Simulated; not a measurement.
Isomers of CH7NSi2. Isolated molecules, 0 K electronic values unless said otherwise. One relaxed conformer stands for each flexible species; it need not be the lowest. Strings in code marks are SMILES.

Quantity: electronic energy of isomers of CH7NSi2 relative to `C/[SiH]=[SiH]\N`, in kcal/mol. The restricted reference of `C/[SiH]=[SiH]/N`, `C/[SiH]=[SiH]\N`, `C=[Si](N)[SiH3]` and `[H]/N=C\[SiH2][SiH3]` is unstable towards unrestricted orbitals.

A: `[SiH3]/C=N\[SiH3]`
B: `[SiH3]/C=N/[SiH3]`
C: `C=[Si](N)[SiH3]`
D: `C=N[SiH2][SiH3]` (C–N–Si–Si torsion 114°)
E: `[H]/N=C\[SiH2][SiH3]` (N–C–Si–Si torsion 111°)
F: `C/[SiH]=[SiH]/N`

Put the candidates in order of electronic energy of isomers of CH7NSi2 relative to `C/[SiH]=[SiH]\N`, lowest first, for frozen-core CCSD(T)/cc-pVTZ // PBE-D3(BJ)/def2-TZVP.

F (0.15 kcal/mol), C (1.36 kcal/mol), D (2.12 kcal/mol), B (5.98 kcal/mol), A (8.77 kcal/mol), E (11.7 kcal/mol)
